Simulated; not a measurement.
Reactions of `FC(Cl)[TeH]`.

Calculated with an electronic-structure code (gas phase, PBE0-D4/def2-TZVP geometries, no zero-point term in ΔE). CBS: MP2 limit from def2 TZ/QZ plus the TZ coupled-cluster correction, frozen cores. This one scheme is used for every species. Elements past krypton have def2 core potentials. For Ge, Te outer-core shells are correlated without core-valence functions, which leaves a few kJ/mol of doubt a bond. Scalar relativity is left out up to krypton. One conformer a species, not always the lowest. Close contacts that the SMILES don't draw, and that count in the energies: Cl···B 2.15 Å in `BC(F)Cl`.

```json
{"reaction": "`FC(Cl)[TeH]` + `C[CH2][AlH2]` → `[AlH2][CH2]C[TeH]` + `FCCl`", "CCSD/CBS(def2) (eV)": "-0.27"}
{"reaction": "`FC(Cl)[TeH]` + `[SiH3]C1=CCO1` → `[TeH]C1=CCO1` + `FC([SiH3])Cl`", "CCSD/CBS(def2) (eV)": "-0.01"}
{"reaction": "`FC(Cl)[TeH]` + `COC([SiH3])=S` → `COC(=S)[TeH]` + `FC([SiH3])Cl`", "CCSD/CBS(def2) (eV)": "-0.20"}
{"reaction": "`FC(Cl)[TeH]` + `C[SiH2]N` → `C[SiH](N)[TeH]` + `FCCl`", "CCSD/CBS(def2) (eV)": "-1.30"}
{"reaction": "`FC(Cl)[TeH]` + `BC(=C)Cl` → `C=C(Cl)[TeH]` + `BC(F)Cl`", "CCSD/CBS(def2) (eV)": "0.07"}
{"reaction": "`FC(Cl)[TeH]` + `[OH][GeH3]` → `[OH][GeH2][TeH]` + `FCCl`", "CCSD/CBS(def2) (eV)": "-1.33"}
{"reaction": "`FC(Cl)[TeH]` + `BCCN` → `NC[TeH]` + `BCC(F)Cl`", "CCSD/CBS(def2) (eV)": "-0.39"}
{"reaction": "`FC(Cl)[TeH]` + H₂O → `OC(F)Cl` + H₂Te", "CCSD/CBS(def2) (eV)": "-0.16"}
{"reaction": "`FC(Cl)[TeH]` + `O[SiH2]C(F)Cl` → `O[SiH2]C(F)[TeH]` + `FC(Cl)Cl`", "CCSD/CBS(def2) (eV)": "-0.09"}
{"reaction": "`FC(Cl)[TeH]` + `FC1C=N1` → `FC1N=C1[TeH]` + `FCCl`", "CCSD/CBS(def2) (eV)": "-0.44"}
```

Give the CCSD(T)/CBS values in the same order. (An estimate is asked.)

Computed: -0.26, -0.02, -0.22, -1.28, 0.02, -1.30, -0.38, -0.12, -0.11, -0.44 eV.

Largest T1 diagnostic: 0.017, for `COC([SiH3])=S`.

Wall-clock times of runs on species here (3 to 12 atoms): PBE0-D4/def2-TZVP relaxation (26 runs), 0.8 to 44 s each; PBE0-D4/def2-TZVP vibrational analysis (21 runs), 0.8 s to 2.6 min each. They ran on 2 to 4 threads of various AMD EPYC, Arm Neoverse and Intel Xeon processors (where recorded). Some hosts were shared, and the program was a development build.
